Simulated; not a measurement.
Results of a calculation; reference values are marked as such.
These are the eigenvalues of the occupied orbitals of an atom or ion with whole-number occupations (Ry). Code: a radial shooting solver on a logarithmic mesh with Libxc functionals. Model: scalar-relativistic Kohn-Sham, PBE, spin-polarised, spherical densities, finite nucleus; Fermi nuclear charge, rms radius of each element as measured or else 0.836 A^(1/3) + 0.57 fm.

orbital  eigenvalue
1s up     -9404.515
1s down   -9404.511
2s up     -1932.745
2s down   -1932.526
2p up     -1621.779
2p down   -1621.589
3s up     -629.2932
3s down   -629.1858
3p up     -543.0697
3p down   -542.9508
3d up     -473.1463
3d down   -472.9623
4s up     -280.7933
4s down   -280.3070
4p up     -249.8684
4p down   -249.3938
4d up     -222.2331
4d down   -221.7547

Which element is it, and in what charge state? The configuration may be excited. Open shells, if any, are filled with parallel spins first.

Answer. Z = 95, americium, charge +51: Am51+ in [Kr] 4d8. The list shows which subshells hold electrons but not how many an open one holds; the 1s level, -4702.3 hartree, gives Z - s = 97.0 by -(Z - s)^2/2, which with screening and relativity narrows Z to a few neighbours, and the depths of the outer levels then fix element, charge and occupations together.

Time and hardware: the calculation behind this took 0.21 s on one thread (processor not recorded).
